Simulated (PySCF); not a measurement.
PySCF input file for B(F)2(SMe) (CH3BF2S), SMILES CSB(F)F, PBE/def2-TZVP. Geometry: B3LYP-D3(BJ)/def2-SVP. The values are those of a single conformer.

```python
import numpy as np
from pyscf import gto, scf, dft, lo
from pyscf.data import radii
from pyscf.prop.polarizability import rks as pol

mol = gto.M(
    atom='''
    B     0.07766636    0.82916976    0.00000000
    F    -0.57610604    1.97894455    0.00000000
    F     1.40317303    0.86389212   -0.00000000
    S    -0.83901213   -0.72053444   -0.00000000
    C     0.53494221   -1.93689316    0.00000000
    H     1.15564866   -1.82483777   -0.89824667
    H     0.07130886   -2.93179332    0.00000000
    H     1.15564867   -1.82483777    0.89824667
    ''',
    basis='def2-TZVP',
    charge=0,
    spin=0,
    symmetry=True,
    max_memory=1600,
    verbose=4,
)
mf = dft.RKS(mol, xc='pbe').density_fit(auxbasis='def2-universal-jkfit')
mf.grids.level = 3
mf.conv_tol = 1e-10
mf.max_cycle = 100
mf.kernel()
mf.analyze()

dm = mf.make_rdm1()
dma, dmb = (dm[0], dm[1]) if dm.ndim == 3 else (dm / 2, dm / 2)
S, Zs, sl = mol.intor('int1e_ovlp'), mol.atom_charges(), mol.aoslice_by_atom()[:, 2:]
def atom_sum(d, blocks=sl):
    return np.array([d[p0:p1].sum() for p0, p1 in blocks])
pop = {'Mulliken': (atom_sum(np.diag(dma @ S)), atom_sum(np.diag(dmb @ S)))}
for name, c in (('lowdin', lo.orth_ao(mol, 'lowdin', pre_orth_ao=None)), ('meta_lowdin', lo.orth_ao(mol, 'meta_lowdin'))):
    c = S @ c
    pop[name] = (atom_sum(np.diag(c.T @ dma @ c)), atom_sum(np.diag(c.T @ dmb @ c)))
orbo = mf.mo_coeff[:, mf.mo_occ > 0]
c = S @ lo.vec_lowdin(lo.iao.iao(mol, orbo), S)
ref = lo.iao.reference_mol(mol).aoslice_by_atom()[:, 2:]
pop['IAO'] = (atom_sum(np.diag(c.T @ dma @ c), ref), atom_sum(np.diag(c.T @ dmb @ c), ref))
for name, (a, b) in pop.items():
    print(name, 'charges', (Zs - a - b).round(4), 'spin', (a - b).round(4))
PS, RS = (dma + dmb) @ S, (dma - dmb) @ S
mayer = np.array([[(PS[a:b, c:d] * PS[c:d, a:b].T + RS[a:b, c:d] * RS[c:d, a:b].T).sum() for c, d in sl] for a, b in sl])
c = S @ lo.orth_ao(mol, 'lowdin', pre_orth_ao=None)
wa, wb = c.T @ dma @ c, c.T @ dmb @ c
wiberg = np.array([[2 * (wa[a:b, e:f]**2 + wb[a:b, e:f]**2).sum() for e, f in sl] for a, b in sl])
for i in range(mol.natm):
    for j in range(i):
        if max(mayer[i, j], wiberg[i, j]) > 0.1:
            print(f'bond order {mol.atom_symbol(j)}{j + 1}-{mol.atom_symbol(i)}{i + 1}: Mayer {mayer[i, j]:.3f}, Wiberg (Lowdin) {wiberg[i, j]:.3f}')
# multipoles about the centre of nuclear charge
Zn = np.array([gto.charge(mol.atom_pure_symbol(i)) for i in range(mol.natm)])
O = Zn @ mol.atom_coords() / Zn.sum()
R = mol.atom_coords() - O
with mol.with_common_orig(O):
    r, rr = mol.intor('int1e_r'), mol.intor('int1e_rr').reshape(3, 3, mol.nao, mol.nao)
dip = (Zs @ R - np.einsum('xij,ij->x', r, dma + dmb)) * 2.541746473
q2 = np.einsum('a,ax,ay->xy', Zs, R, R) - np.einsum('xyij,ij->xy', rr, dma + dmb)
quad = (1.5 * q2 - 0.5 * np.trace(q2) * np.eye(3)) * 1.3450342
print('dipole / D', dip.round(4), 'traceless quadrupole (Buckingham) / D A', quad.round(4))
# charges fitted to the electrostatic potential on shells of 1.4 to 2.0 van der Waals radii
rv = radii.VDW[Zn]
leb = dft.LebedevGrid.MakeAngularGrid(50)[:, :3]
pts = np.vstack([p for s in (1.4, 1.6, 1.8, 2.0) for i in range(mol.natm) for p in [mol.atom_coord(i) + s * rv[i] * leb]
                 for p in [p[(np.linalg.norm(p[:, None] - mol.atom_coords(), axis=2) >= s * rv - 1e-6).all(1)]]])
A = 1 / np.linalg.norm(pts[:, None] - mol.atom_coords(), axis=2)
V = A @ Zs - np.hstack([np.einsum('gij,ij->g', mol.intor('int1e_grids', grids=p), dma + dmb) for p in np.array_split(pts, 40)])
n = mol.natm
esp = np.linalg.solve(np.block([[A.T @ A, np.ones((n, 1))], [np.ones((1, n)), np.zeros((1, 1))]]), np.r_[A.T @ V, mol.charge])[:n]
print('ESP charges', esp.round(4))
p = pol.Polarizability(mf)
p.max_cycle_cphf = 60
try:
    alpha = p.polarizability()
except RuntimeError as err:
    print('polarisability failed:', err)
```

Program output:

```
[...]
MO #95 (A' #64), energy= 1.77591571185752 occ= 0
MO #96 (A" #32), energy= 1.7835496545048 occ= 0
MO #97 (A' #65), energy= 1.82588431882988 occ= 0
MO #98 (A' #66), energy= 1.84515342688409 occ= 0
MO #99 (A' #67), energy= 1.90178020271056 occ= 0
MO #100 (A' #68), energy= 1.93642762213434 occ= 0
MO #101 (A' #69), energy= 1.98794123326848 occ= 0
MO #102 (A" #33), energy= 2.02966254064188 occ= 0
MO #103 (A' #70), energy= 2.05046294105237 occ= 0
MO #104 (A' #71), energy= 2.08407679634088 occ= 0
MO #105 (A' #72), energy= 2.12976491804867 occ= 0
MO #106 (A" #34), energy= 2.16904163025095 occ= 0
MO #107 (A' #73), energy= 2.20316256252357 occ= 0
MO #108 (A" #35), energy= 2.22263655863247 occ= 0
MO #109 (A' #74), energy= 2.26696438150725 occ= 0
MO #110 (A" #36), energy= 2.27009834290524 occ= 0
MO #111 (A' #75), energy= 2.33568168123971 occ= 0
MO #112 (A' #76), energy= 2.43211962929244 occ= 0
MO #113 (A" #37), energy= 2.44857658979171 occ= 0
MO #114 (A" #38), energy= 2.51172873675669 occ= 0
MO #115 (A' #77), energy= 2.51350455671445 occ= 0
MO #116 (A" #39), energy= 2.55623294710044 occ= 0
MO #117 (A' #78), energy= 2.55639389312418 occ= 0
MO #118 (A' #79), energy= 2.57201836844451 occ= 0
MO #119 (A' #80), energy= 2.6302056500381 occ= 0
MO #120 (A" #40), energy= 2.68443795908195 occ= 0
MO #121 (A' #81), energy= 2.69235729442286 occ= 0
MO #122 (A' #82), energy= 2.7076552623609 occ= 0
MO #123 (A" #41), energy= 2.72176013278256 occ= 0
MO #124 (A' #83), energy= 2.76901409922127 occ= 0
MO #125 (A' #84), energy= 2.81782570204806 occ= 0
MO #126 (A' #85), energy= 2.92106294970704 occ= 0
MO #127 (A" #42), energy= 2.94541508598475 occ= 0
MO #128 (A' #86), energy= 2.9487061100632 occ= 0
MO #129 (A' #87), energy= 2.99338312824108 occ= 0
MO #130 (A" #43), energy= 3.22808074705907 occ= 0
MO #131 (A" #44), energy= 3.25242784254279 occ= 0
MO #132 (A' #88), energy= 3.28936322481838 occ= 0
MO #133 (A" #45), energy= 3.34875189628302 occ= 0
MO #134 (A' #89), energy= 3.4086362942488 occ= 0
MO #135 (A" #46), energy= 3.41237213452933 occ= 0
MO #136 (A' #90), energy= 3.42035055124216 occ= 0
MO #137 (A" #47), energy= 3.45378708418256 occ= 0
MO #138 (A' #91), energy= 3.53345792203865 occ= 0
MO #139 (A' #92), energy= 3.54350947206061 occ= 0
MO #140 (A' #93), energy= 3.73131037095117 occ= 0
MO #141 (A' #94), energy= 3.86931425009902 occ= 0
MO #142 (A' #95), energy= 3.96687783334704 occ= 0
MO #143 (A" #48), energy= 4.0753890749218 occ= 0
MO #144 (A' #96), energy= 4.08828486127132 occ= 0
MO #145 (A' #97), energy= 4.13033614393099 occ= 0
MO #146 (A' #98), energy= 4.23572476548515 occ= 0
MO #147 (A' #99), energy= 4.28134422948986 occ= 0
MO #148 (A" #49), energy= 6.69625275920927 occ= 0
MO #149 (A' #100), energy= 6.70160994403006 occ= 0
MO #150 (A" #50), energy= 6.71446482249234 occ= 0
MO #151 (A' #101), energy= 6.71548200369295 occ= 0
MO #152 (A" #51), energy= 6.74559570909564 occ= 0
MO #153 (A' #102), energy= 6.81361488654454 occ= 0
MO #154 (A" #52), energy= 6.85304346814893 occ= 0
MO #155 (A' #103), energy= 6.86998842287691 occ= 0
MO #156 (A' #104), energy= 6.91887955619631 occ= 0
MO #157 (A" #53), energy= 6.92417054504352 occ= 0
MO #158 (A' #105), energy= 6.94553794368911 occ= 0
MO #159 (A" #54), energy= 7.01655159207791 occ= 0
MO #160 (A' #106), energy= 7.19127385635873 occ= 0
MO #161 (A' #107), energy= 7.32450144119615 occ= 0
MO #162 (A" #55), energy= 8.12977173599854 occ= 0
MO #163 (A' #108), energy= 8.22385764215863 occ= 0
MO #164 (A' #109), energy= 8.23287993287761 occ= 0
MO #165 (A" #56), energy= 8.25447104822583 occ= 0
MO #166 (A" #57), energy= 8.54766718034659 occ= 0
MO #167 (A" #58), energy= 8.62518546924703 occ= 0
MO #168 (A' #110), energy= 8.67409171179931 occ= 0
MO #169 (A' #111), energy= 8.70204275042487 occ= 0
MO #170 (A" #59), energy= 8.72413492451719 occ= 0
MO #171 (A' #112), energy= 8.7612584245363 occ= 0
MO #172 (A' #113), energy= 8.85840575104374 occ= 0
MO #173 (A' #114), energy= 9.10828976852783 occ= 0
MO #174 (A' #115), energy= 9.33141590936298 occ= 0
MO #175 (A' #116), energy= 15.0085750750318 occ= 0
MO #176 (A' #117), energy= 19.1346875879862 occ= 0
MO #177 (A' #118), energy= 21.8359628737472 occ= 0
MO #178 (A' #119), energy= 56.5582741228499 occ= 0
MO #179 (A' #120), energy= 56.763828614287 occ= 0
 ** Mulliken pop on meta-lowdin orthogonal AOs  **
 ** Mulliken pop  **
pop of  0 B 1s            1.99953
pop of  0 B 2s            0.67004
pop of  0 B 3s            0.01111
pop of  0 B 4s            0.00025
pop of  0 B 5s            0.00069
pop of  0 B 2px           0.57821
pop of  0 B 2py           0.66875
pop of  0 B 2pz           0.53339
pop of  0 B 3px           0.02409
pop of  0 B 3py           0.02051
pop of  0 B 3pz           0.00419
pop of  0 B 4px           0.00224
pop of  0 B 4py           0.00155
pop of  0 B 4pz           0.00026
pop of  0 B 3dxy          0.00457
pop of  0 B 3dyz          0.00468
pop of  0 B 3dz^2         0.00134
pop of  0 B 3dxz          0.00454
pop of  0 B 3dx2-y2       0.00346
pop of  0 B 4dxy          0.00123
pop of  0 B 4dyz          0.00039
pop of  0 B 4dz^2         0.00017
pop of  0 B 4dxz          0.00037
pop of  0 B 4dx2-y2       0.00116
pop of  0 B 4f-3          0.00049
pop of  0 B 4f-2          0.00007
pop of  0 B 4f-1          0.00099
pop of  0 B 4f+0          0.00084
pop of  0 B 4f+1          0.00074
pop of  0 B 4f+2          0.00009
pop of  0 B 4f+3          0.00112
pop of  1 F 1s            1.99995
pop of  1 F 2s            1.77089
pop of  1 F 3s            0.00305
pop of  1 F 4s            0.00083
pop of  1 F 5s            0.00003
pop of  1 F 2px           1.87057
pop of  1 F 2py           1.76637
pop of  1 F 2pz           1.83646
pop of  1 F 3px           0.00284
pop of  1 F 3py           0.00125
pop of  1 F 3pz           0.00129
pop of  1 F 4px           0.00024
pop of  1 F 4py           0.00029
pop of  1 F 4pz           0.00014
pop of  1 F 3dxy          0.00336
pop of  1 F 3dyz          0.00126
pop of  1 F 3dz^2         0.00126
pop of  1 F 3dxz          0.00042
pop of  1 F 3dx2-y2       0.00206
pop of  1 F 4dxy          0.00054
pop of  1 F 4dyz          0.00013
pop of  1 F 4dz^2         0.00021
pop of  1 F 4dxz          0.00005
pop of  1 F 4dx2-y2       0.00027
pop of  1 F 4f-3          0.00006
pop of  1 F 4f-2          0.00004
pop of  1 F 4f-1          0.00008
pop of  1 F 4f+0          0.00002
pop of  1 F 4f+1          0.00003
pop of  1 F 4f+2          0.00001
pop of  1 F 4f+3          0.00021
pop of  2 F 1s            1.99995
pop of  2 F 2s            1.77391
pop of  2 F 3s            0.00300
pop of  2 F 4s            0.00080
pop of  2 F 5s            0.00003
pop of  2 F 2px           1.72904
pop of  2 F 2py           1.91057
pop of  2 F 2pz           1.83764
pop of  2 F 3px           0.00029
pop of  2 F 3py           0.00326
pop of  2 F 3pz           0.00133
pop of  2 F 4px           0.00043
pop of  2 F 4py           0.00013
pop of  2 F 4pz           0.00014
pop of  2 F 3dxy          0.00134
pop of  2 F 3dyz          0.00004
pop of  2 F 3dz^2         0.00123
pop of  2 F 3dxz          0.00158
pop of  2 F 3dx2-y2       0.00389
pop of  2 F 4dxy          0.00013
pop of  2 F 4dyz          0.00001
pop of  2 F 4dz^2         0.00021
pop of  2 F 4dxz          0.00016
pop of  2 F 4dx2-y2       0.00065
pop of  2 F 4f-3          0.00006
pop of  2 F 4f-2          0.00000
pop of  2 F 4f-1          0.00000
pop of  2 F 4f+0          0.00002
pop of  2 F 4f+1          0.00010
pop of  2 F 4f+2          0.00005
pop of  2 F 4f+3          0.00020
pop of  3 S 1s            1.99999
pop of  3 S 2s            1.99960
pop of  3 S 3s            1.66492
pop of  3 S 4s            0.00416
pop of  3 S 5s            0.00022
pop of  3 S 2px           1.99983
pop of  3 S 2py           1.99980
pop of  3 S 2pz           1.99987
pop of  3 S 3px           1.39502
pop of  3 S 3py           1.08904
pop of  3 S 3pz           1.75007
pop of  3 S 4px           0.00259
pop of  3 S 4py           0.00917
pop of  3 S 4pz           0.00203
pop of  3 S 5px           0.00020
pop of  3 S 5py           0.00097
pop of  3 S 5pz           0.00025
pop of  3 S 6px           0.00013
pop of  3 S 6py           0.00011
pop of  3 S 6pz           0.00009
pop of  3 S 3dxy          0.00984
pop of  3 S 3dyz          0.00199
pop of  3 S 3dz^2         0.00592
pop of  3 S 3dxz          0.00361
pop of  3 S 3dx2-y2       0.00456
pop of  3 S 4dxy          0.00066
pop of  3 S 4dyz          0.00024
pop of  3 S 4dz^2         0.00005
pop of  3 S 4dxz          0.00014
pop of  3 S 4dx2-y2       0.00056
pop of  3 S 4f-3          0.00016
pop of  3 S 4f-2          0.00003
pop of  3 S 4f-1          0.00026
pop of  3 S 4f+0          0.00034
pop of  3 S 4f+1          0.00036
pop of  3 S 4f+2          0.00009
pop of  3 S 4f+3          0.00051
pop of  4 C 1s            1.99985
pop of  4 C 2s            1.07968
pop of  4 C 3s            0.00274
pop of  4 C 4s            0.00164
pop of  4 C 5s            0.00007
pop of  4 C 2px           1.05372
pop of  4 C 2py           1.07432
pop of  4 C 2pz           1.16752
pop of  4 C 3px           0.00240
pop of  4 C 3py           0.00304
pop of  4 C 3pz           0.00164
pop of  4 C 4px           0.00049
pop of  4 C 4py           0.00041
pop of  4 C 4pz           0.00036
pop of  4 C 3dxy          0.00212
pop of  4 C 3dyz          0.00106
pop of  4 C 3dz^2         0.00165
pop of  4 C 3dxz          0.00113
pop of  4 C 3dx2-y2       0.00042
pop of  4 C 4dxy          0.00009
pop of  4 C 4dyz          0.00008
pop of  4 C 4dz^2         0.00010
pop of  4 C 4dxz          0.00027
pop of  4 C 4dx2-y2       0.00040
pop of  4 C 4f-3          0.00026
pop of  4 C 4f-2          0.00001
pop of  4 C 4f-1          0.00011
pop of  4 C 4f+0          0.00001
pop of  4 C 4f+1          0.00142
pop of  4 C 4f+2          0.00004
pop of  4 C 4f+3          0.00054
pop of  5 H 1s            0.85349
pop of  5 H 2s            0.00454
pop of  5 H 3s            0.00285
pop of  5 H 2px           0.00023
pop of  5 H 2py           0.00013
pop of  5 H 2pz           0.00043
pop of  6 H 1s            0.84854
pop of  6 H 2s            0.00434
pop of  6 H 3s            0.00268
pop of  6 H 2px           0.00012
pop of  6 H 2py           0.00054
pop of  6 H 2pz           0.00003
pop of  7 H 1s            0.85349
pop of  7 H 2s            0.00454
pop of  7 H 3s            0.00285
pop of  7 H 2px           0.00023
pop of  7 H 2py           0.00013
pop of  7 H 2pz           0.00043
 [note: PySCF takes these on meta-Lowdin orbitals]
 ** Mulliken atomic charges  **
charge of    0B =      0.45894
charge of    1F =     -0.26420
charge of    2F =     -0.27020
charge of    3S =      0.05262
charge of    4C =     -0.39757
charge of    5H =      0.13833
charge of    6H =      0.14374
charge of    7H =      0.13833
Dipole moment(X, Y, Z, Debye):  0.77976, -1.96375,  0.00000
Mulliken charges [ 0.4027 -0.1854 -0.2037 -0.1289 -0.3314  0.1504  0.146   0.1504] spin [0. 0. 0. 0. 0. 0. 0. 0.]
lowdin charges [-1.2556  0.3543  0.3497  0.6645 -0.469   0.119   0.118   0.119 ] spin [0. 0. 0. 0. 0. 0. 0. 0.]
meta_lowdin charges [ 0.4589 -0.2642 -0.2702  0.0526 -0.3976  0.1383  0.1437  0.1383] spin [0. 0. 0. 0. 0. 0. 0. 0.]
IAO charges [ 0.5231 -0.2934 -0.2992  0.0688 -0.5066  0.1672  0.1729  0.1672] spin [0. 0. 0. 0. 0. 0. 0. 0.]
bond order B1-F2: Mayer 1.227, Wiberg (Lowdin) 2.130
bond order B1-F3: Mayer 1.222, Wiberg (Lowdin) 2.109
bond order B1-S4: Mayer 1.352, Wiberg (Lowdin) 1.865
bond order B1-C5: Mayer 0.023, Wiberg (Lowdin) 0.217
bond order S4-C5: Mayer 1.009, Wiberg (Lowdin) 1.362
bond order C5-H6: Mayer 0.956, Wiberg (Lowdin) 0.934
bond order C5-H7: Mayer 0.949, Wiberg (Lowdin) 0.933
bond order C5-H8: Mayer 0.956, Wiberg (Lowdin) 0.934
dipole / D [ 0.7798 -1.9638  0.    ] traceless quadrupole (Buckingham) / D A [[-3.258  -1.9327  0.    ]
 [-1.9327  2.3101 -0.    ]
 [ 0.     -0.      0.9479]]
ESP charges [ 0.4757 -0.2094 -0.1999 -0.1632 -0.4267  0.1594  0.2048  0.1594]
Isotropic polarizability 46.1437530088
Polarizability anisotropy 18.7290258821
 [note: in bohr^3; PySCF takes this anisotropy from the diagonal elements only, leaving out the xy element of -1.554, so the rotation-invariant value is slightly larger]
```

The calculation finished and met its thresholds.
